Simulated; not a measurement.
Polarisabilities and homonuclear dispersion coefficients (atomic units). Method: scalar-relativistic Kohn-Sham, LDA (Slater exchange, VWN5 correlation), spin-polarised, spherical densities, finite nucleus; open shells are filled with parallel spins first; Fermi nuclear charge, rms radius of each element as measured or else 0.836 A^(1/3) + 0.57 fm; computed with a radial shooting solver on a logarithmic mesh with Libxc functionals. Response by self-consistent Sternheimer equations with the Hartree and adiabatic LDA kernel, the relativistic mass of each level held fixed and spin-orbit coupling left out. For heavy and open-shell atoms this level of theory can miss by tens of per cent. "Uncoupled" leaves out the induced potential. Quadrupole and octupole values are given only where no p, d or f shell is open.

\begin{tabular}{lrrrrrrrr}
species & configuration & alpha1 (bohr^3) & alpha1, uncoupled & alpha2 (bohr^5) & alpha3 (bohr^7) & C6 & C8 & recommended alpha1 \\ \hline
Ni & [Ar] 3d8 4s2 & 43.90 & 79.33 & - & - & 343.7 & - & 49 +/- 3 \\
Cu+ & [Ar] 3d10 & 8.163 & 11.17 & 72.60 & 316.9 & 27.92 & 602.6 & - \\
Zn2+ & [Ar] 3d10 & 2.998 & 3.830 & 10.30 & 37.33 & 8.113 & 99.80 & - \\
Ga3+ & [Ar] 3d10 & 1.491 & 1.838 & 3.168 & 8.614 & 3.349 & 28.56 & - \\
Ge4+ & [Ar] 3d10 & 0.8721 & 1.053 & 1.328 & 2.802 & 1.672 & 10.88 & - \\
As5+ & [Ar] 3d10 & 0.5641 & 0.6711 & 0.6639 & 1.124 & 0.9398 & 4.932 & - \\
Se6+ & [Ar] 3d10 & 0.3903 & 0.4594 & 0.3718 & 0.5190 & 0.5727 & 2.509 & - \\
Br7+ & [Ar] 3d10 & 0.2833 & 0.3307 & 0.2254 & 0.2651 & 0.3699 & 1.385 & - \\
Kr8+ & [Ar] 3d10 & 0.2132 & 0.2471 & 0.1449 & 0.1461 & 0.2497 & 0.8131 & - \\
\end{tabular}

Recommended values: Schwerdtfeger and Nagle, table of static dipole polarisabilities (2023 update), measured or computed.

Cost: 9 timed runs behind this took 1.3 to 8.5 s of wall time each (median 1.5 s), on one thread (processor not recorded).
